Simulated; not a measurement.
Results of a calculation; reference values are marked as such.
Species: Db+. Configuration: [Rn] 5f14 6d2 7s2.

Level of theory: scalar-relativistic Kohn-Sham, LDA (Slater exchange, Perdew-Wang correlation), spin-polarised, spherical densities, finite nucleus; open shells are filled with parallel spins first (spin-orbit coupling, left out, can overturn this in heavy ions); Fermi nuclear charge, rms radius 5.96 fm (estimated from 0.836 A^(1/3) + 0.57 fm) (a radial shooting solver on a logarithmic mesh with Libxc functionals).

Energy parts (hartree):
total: -39429.3365
kinetic: 49605.9159
electron-nucleus: -102766.9867
Hartree: 14316.3695
exchange-correlation: -584.6352

Orbitals (lengths in bohr, moments of r in powers of bohr; r(90%) holds 90 % of the orbital's charge):
orbital  occ.  eigenvalue (hartree)  r(90%)   <1/r>
1s up       1             -5935.819  0.0208   159.5
1s down     1             -5935.819  0.0208   159.5
2s up       1             -1171.789  0.0730   37.70
2s down     1             -1171.788  0.0730   37.70
2p up       3             -918.9805  0.0743   28.72
2p down     3             -918.9793  0.0743   28.72
3s up       1             -308.2215   0.177   13.65
3s down     1             -308.2210   0.177   13.65
3p up       3             -240.0307   0.192   11.19
3p down     3             -240.0302   0.192   11.19
3d up       5             -192.6572   0.181   10.19
3d down     5             -192.6564   0.181   10.19
4s up       1             -84.71418   0.368   5.988
4s down     1             -84.71313   0.368   5.988
4p up       3             -62.57285   0.409   5.036
4p down     3             -62.57181   0.409   5.036
4d up       5             -44.53081   0.431   4.530
4d down     5             -44.52961   0.431   4.530
4f up       7             -26.87331   0.429   4.186
4f down     7             -26.87221   0.429   4.186
5s up       1             -20.57062   0.725   2.809
5s down     1             -20.56834   0.725   2.809
5p up       3             -13.32868   0.836   2.349
5p down     3             -13.32659   0.836   2.349
5d up       5              -6.98137   0.977   1.984
5d down     5              -6.97894   0.977   1.985
5f up       7              -1.19413    1.40   1.464
5f down     7              -1.18609    1.39   1.468
6s up       1              -3.42110    1.57   1.207
6s down     1              -3.40657    1.57   1.211
6p up       3              -1.69786    2.04  0.9204
6p down     3              -1.67051    2.03  0.9254
6d up       2              -0.41768    3.48  0.5629
6d down     0              -0.38054    3.57  0.5585
7s up       1              -0.51521    4.13  0.4381
7s down     1              -0.48254    4.23  0.4297

The highest occupied level is 6d up at -11.366 eV. The density falls to 0.001 e/bohr^3 at r = 4.50 bohr. The spin density at the nucleus is -1.82 e/bohr^3 (1s -0.20, 2s -1.61, 3s 0.53, 4s 0.55, 5s 0.34, 6s -39.85, 7s 38.40). Spin moment in Bohr magnetons: 2. The electron density at the nucleus is 2.126e+07 e/bohr^3 (large components only). Summed over all electrons, <r^2> = 71.74 bohr^2, which gives a Langevin (diamagnetic) susceptibility term of -56.8 x 10^-6 cm^3/mol.

Time and hardware: the run behind this needed 4.3 s on one thread (processor not recorded).
